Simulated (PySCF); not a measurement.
Ga(H)2(Cl)(NH3) (ClGaH₅N), SMILES N.[Cl][GaH2] (of its parts, which are bonded in the computed structure), neutral, multiplicity 1.

Geometry: PBE0-D3(BJ)/def2-SVP.

Level of theory: PBE0/def2-TZVPD (PySCF).

Symmetry labels are those of the subgroup Cs that the program uses (full group Cs).

Computed valence orbital energies around the gap with their symmetry:
```json
[
 {"orbital": "HOMO−7", "symmetry": "A\"", "energy (eV)": "-15.36"},
 {"orbital": "HOMO−6", "symmetry": "A'", "energy (eV)": "-15.30"},
 {"orbital": "HOMO−5", "symmetry": "A'", "energy (eV)": "-13.12"},
 {"orbital": "HOMO−4", "symmetry": "A'", "energy (eV)": "-10.19"},
 {"orbital": "HOMO−3", "symmetry": "A'", "energy (eV)": "-8.87"},
 {"orbital": "HOMO−2", "symmetry": "A\"", "energy (eV)": "-8.85"},
 {"orbital": "HOMO−1", "symmetry": "A'", "energy (eV)": "-8.18"},
 {"orbital": "HOMO", "symmetry": "A\"", "energy (eV)": "-7.61"},
 {"orbital": "LUMO", "symmetry": "A'", "energy (eV)": "-0.71"},
 {"orbital": "LUMO+1", "symmetry": "A'", "energy (eV)": "0.42"},
 {"orbital": "LUMO+2", "symmetry": "A'", "energy (eV)": "0.73"},
 {"orbital": "LUMO+3", "symmetry": "A\"", "energy (eV)": "1.00"}
]
```
